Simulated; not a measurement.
Exchange energies: the exact (Fock) value of the Kohn-Sham orbitals and density-functional approximations, as 100 (|E| - |E exact|)/|E exact|, negative where the magnitude is too small. Species: S4+ [Ne] 3s2; Rn [Rn]; P [Ne] 3s2 3p3. Calculated with a radial shooting solver on a logarithmic mesh with Libxc functionals: non-relativistic Kohn-Sham, PBE, spin-polarised, spherical densities, point nucleus. Every spin shell is full or empty, so the densities are truly spherical. Functionals are evaluated on that one density, not self-consistently.

functional            S4+        Rn         P
exact (hartree)  -23.4997  -387.363  -22.6052
LDA                 -8.19     -3.72     -8.08
B88                 +0.04     +0.02     0.00
PBE                 -0.50     -0.38     -0.52
PBEsol              -3.55     -1.79     -3.52
PW86                +0.60     -0.45     +0.55
G96                 +0.11     +0.43     +0.07
APBE                +0.67     +0.19     +0.63
SCAN                +0.24     +0.02     +0.29
r2SCAN              -0.02     -0.22     +0.04
Tao-Mo              -0.08     -0.87     -0.08

Timing: 3 timed runs behind this took 0.19 to 0.43 s of wall time each, on one thread (processor not recorded).
